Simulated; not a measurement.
The rhenium ion Re4+, 71 electrons, occupied as [Xe] 4f14 5d1 6p2 (not the ground configuration). Calculated with a radial shooting solver on a logarithmic mesh with Libxc functionals: scalar-relativistic Kohn-Sham, PBE, spin-polarised, spherical densities, finite nucleus; open shells are filled with parallel spins first (spin-orbit coupling, left out, can overturn this in heavy ions); Fermi nuclear charge, rms radius 5.3698 fm.

Normalised radial functions P(r) = r R(r), r in bohr:

| r | 6s up |
|---|---|
| 0.001641 | 0.0440 |
| 0.002224 | 0.0538 |
| 0.00299 | 0.0643 |
| 0.004019 | 0.0748 |
| 0.005447 | 0.0838 |
| 0.007324 | 0.0880 |
| 0.009926 | 0.0836 |
| 0.01334 | 0.0657 |
| 0.01794 | 0.0300 |
| 0.02432 | -0.0253 |
| 0.03269 | -0.0874 |
| 0.04431 | -0.1330 |
| 0.05957 | -0.1216 |
| 0.08009 | -0.0293 |
| 0.1085 | 0.1173 |
| 0.1459 | 0.1964 |
| 0.1978 | 0.0859 |
| 0.2659 | -0.1616 |
| 0.3575 | -0.2797 |
| 0.4845 | -0.0494 |
| 0.6514 | 0.3275 |
| 0.8828 | 0.4143 |
| 1.187 | 0.0179 |
| 1.596 | -0.5467 |
| 2.163 | -0.8003 |
| 2.908 | -0.5870 |
| 3.941 | -0.2198 |
| 5.298 | -0.0411 |
| 7.123 | -0.0030 |

6s up (empty): eigenvalue -45.335 eV, 5 radial nodes at r = 0.0214, 0.0854, 0.221, 0.504, 1.20 bohr, <r> = 2.30 bohr, 90 % of the charge inside 3.23 bohr.

Run time: the run behind this needed 0.4 s (wall time) on one thread (processor not recorded).
